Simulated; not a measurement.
Charge is removed step by step from the 6p down level of neutral uranium, starting from [Hg] 5f3 6p(up 3, down 3) 6d1 7s2. Method: scalar-relativistic Kohn-Sham, PBE, spin-polarised, spherical densities, finite nucleus; open shells are filled with parallel spins first (spin-orbit coupling, left out, can overturn this in heavy ions); Fermi nuclear charge, rms radius 5.8571 fm; computed with a radial shooting solver on a logarithmic mesh with Libxc functionals.

| removed (e) | E - E(0) (eV) | eigenvalue (eV) | E minus straight line (eV) |
|---|---|---|---|
| 0 | 0.000 | -22.227 | 0.000 |
| 0.1 | 2.258 | -23.004 | -0.375 |
| 0.2 | 4.595 | -23.802 | -0.671 |
| 0.3 | 7.012 | -24.620 | -0.887 |
| 0.4 | 9.513 | -25.454 | -1.020 |
| 0.5 | 12.097 | -26.305 | -1.069 |
| 0.6 | 14.767 | -27.169 | -1.032 |
| 0.7 | 17.525 | -28.047 | -0.908 |
| 0.8 | 20.370 | -28.938 | -0.695 |
| 0.9 | 23.306 | -29.840 | -0.393 |
| 1 | 26.332 | -30.753 | 0.000 |

Removing the whole electron costs 26.332 eV by Delta-SCF, against 22.227 eV from minus the eigenvalue at the starting occupation. Slater's transition state (half an electron removed) gives 26.305 eV. Integrating minus the eigenvalue over the occupation (Janak's theorem) gives 26.366 eV. In this scalar-relativistic scheme the density is built from large components alone, so the theorem holds only approximately. The mean slope of the eigenvalue, de/dn, is 8.53 eV per electron.

Run times: 11 timed runs behind this needed 0.41 to 0.57 s of wall time each (median 0.43 s), on one thread (processor not recorded).
